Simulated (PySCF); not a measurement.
C$_{2}$H$_{5}$O (SMILES C1C[OH+]1), charge +1, singlet, geometry from GFN2-xTB; HF/cc-pVDZ, IEF-PCM(water) run with PySCF.

Input for PySCF:
```python
from pyscf import gto, scf, solvent

mol = gto.Mole()
mol.atom = '''
    C    -0.040461    0.726125   -0.440623
    O     0.132139    0.009983    0.799334
    C    -0.003928   -0.734496   -0.428420
    H     0.847631    1.277548   -0.733145
    H    -0.976313    1.257962   -0.567089
    H    -0.911969   -1.314489   -0.545597
    H     0.910742   -1.245641   -0.712065
    H    -0.660867   -0.005022    1.377479
'''
mol.basis = 'cc-pvdz'
mol.charge = 1
mol.spin = 0
mol.verbose = 4
mol.build()

mf = scf.RHF(mol)
mf = mf.PCM()
mf.with_solvent.method = 'IEF-PCM'
mf.with_solvent.eps = 78.3553
mf.kernel()
```

### Question
Write the output that PySCF gives for this input, abridged.

### Answer

```
PySCF version 2.14.0

[INPUT] verbose = 4
[INPUT] num. atoms = 8
[INPUT] num. electrons = 24
[INPUT] charge = 1
[INPUT] spin (= nelec alpha-beta = 2S) = 0
[INPUT] symmetry False subgroup None
[INPUT] Mole.unit = angstrom
[INPUT] Symbol           X                Y                Z      unit          X                Y                Z       unit  Magmom
[INPUT]  1 C     -0.040461000000   0.726125000000  -0.440623000000 AA   -0.076460208726   1.372177382200  -0.832656794184 Bohr   0.0
[INPUT]  2 O      0.132139000000   0.009983000000   0.799334000000 AA    0.249706520374   0.018865135902   1.510522342053 Bohr   0.0
[INPUT]  3 C     -0.003928000000  -0.734496000000  -0.428420000000 AA   -0.007422844217  -1.387996279589  -0.809596466286 Bohr   0.0
[INPUT]  4 H      0.847631000000   1.277548000000  -0.733145000000 AA    1.601790444691   2.414215830986  -1.385443259594 Bohr   0.0
[INPUT]  5 H     -0.976313000000   1.257962000000  -0.567089000000 AA   -1.844964181852   2.377203655110  -1.071642898253 Bohr   0.0
[INPUT]  6 H     -0.911969000000  -1.314489000000  -0.545597000000 AA   -1.723371644093  -2.484024203753  -1.031028904384 Bohr   0.0
[INPUT]  7 H      0.910742000000  -1.245641000000  -0.712065000000 AA    1.721052950139  -2.353920339529  -1.345607832888 Bohr   0.0
[INPUT]  8 H     -0.660867000000  -0.005022000000   1.377479000000 AA   -1.248857634763  -0.009490204598   2.603058052340 Bohr   0.0

nuclear repulsion = 83.1891038314621
number of shells = 30
number of NR pGTOs = 113
number of NR cGTOs = 67
basis = cc-pvdz
ecp = {}

******** <class 'pyscf.solvent._attach_solvent.PCMRHF'> ********
method = PCMRHF
initial guess = minao
damping factor = 0
level_shift factor = 0
DIIS = <class 'pyscf.scf.diis.CDIIS'>
diis_start_cycle = 1
diis_space = 8
diis_damp = 0
SCF conv_tol = 1e-09
SCF conv_tol_grad = None
SCF max_cycles = 50
direct_scf = True
direct_scf_tol = 1e-13
******** <class 'pyscf.solvent.pcm.PCM'> (In testing) ********

WARN: PCM is an experimental feature. It is still in testing.
Features and APIs may be changed in the future.

lebedev_order = 29 (302 grids per sphere)
eps = 78.3553
frozen = False
Set gradient conv threshold to 3.16228e-05
Initial guess from minao.
PCM E_diel = -0.000229943186755761
Solvent Energy = -0.000229943186755761
init E= -154.224157769891
  HOMO = -0.343665878428808  LUMO = 0.0901278528328064  gap/eV = 11.80413
PCM E_diel = -0.115217698873626
Solvent Energy = -0.115217698873626
cycle= 1 E= -153.219859859871  delta_E=    1  |g|= 0.506  |ddm|= 2.38
  HOMO = -0.62007905510728  LUMO = 0.115069277660371  gap/eV = 20.00441
PCM E_diel = -0.111211764220325
Solvent Energy = -0.111211764220325
cycle= 2 E= -153.28978380187  delta_E= -0.0699  |g|= 0.185  |ddm|= 0.528
  HOMO = -0.539482584514179  LUMO = 0.147729762794627  gap/eV = 18.70000
PCM E_diel = -0.111401151957048
Solvent Energy = -0.111401151957048
cycle= 3 E= -153.297531937999  delta_E= -0.00775  |g|= 0.0338  |ddm|= 0.14
  HOMO = -0.544799616957366  LUMO = 0.150834105644113  gap/eV = 18.92916
PCM E_diel = -0.111284636650428
Solvent Energy = -0.111284636650428
cycle= 4 E= -153.29799753562  delta_E= -0.000466  |g|= 0.00514  |ddm|= 0.0511
  HOMO = -0.544778722020486  LUMO = 0.150597647185234  gap/eV = 18.92215
PCM E_diel = -0.111254024609162
Solvent Energy = -0.111254024609162
cycle= 5 E= -153.298011898347  delta_E= -1.44e-05  |g|= 0.00196  |ddm|= 0.00851
  HOMO = -0.544714786005687  LUMO = 0.150705632103426  gap/eV = 18.92335
PCM E_diel = -0.111246423324858
Solvent Energy = -0.111246423324858
cycle= 6 E= -153.298013744322  delta_E= -1.85e-06  |g|= 0.000825  |ddm|= 0.00286
  HOMO = -0.544778063544205  LUMO = 0.150682620581581  gap/eV = 18.92445
PCM E_diel = -0.111244107843853
Solvent Energy = -0.111244107843853
cycle= 7 E= -153.298014090932  delta_E= -3.47e-07  |g|= 0.000238  |ddm|= 0.00128
  HOMO = -0.544766505681089  LUMO = 0.150696941119768  gap/eV = 18.92452
PCM E_diel = -0.111242312389167
Solvent Energy = -0.111242312389167
cycle= 8 E= -153.298014125822  delta_E= -3.49e-08  |g|= 3.53e-05  |ddm|= 0.000491
  HOMO = -0.544769633083626  LUMO = 0.150696693778681  gap/eV = 18.92460
PCM E_diel = -0.111242216087784
Solvent Energy = -0.111242216087784
cycle= 9 E= -153.298014126748  delta_E= -9.27e-10  |g|= 8.25e-06  |ddm|= 7.35e-05
  HOMO = -0.544770070365697  LUMO = 0.150696556305002  gap/eV = 18.92461
PCM E_diel = -0.111242223739052
Solvent Energy = -0.111242223739052
Extra cycle  E= -153.29801412679  delta_E= -4.13e-11  |g|= 3.73e-06  |ddm|= 9.9e-06
converged SCF energy = -153.29801412679
```
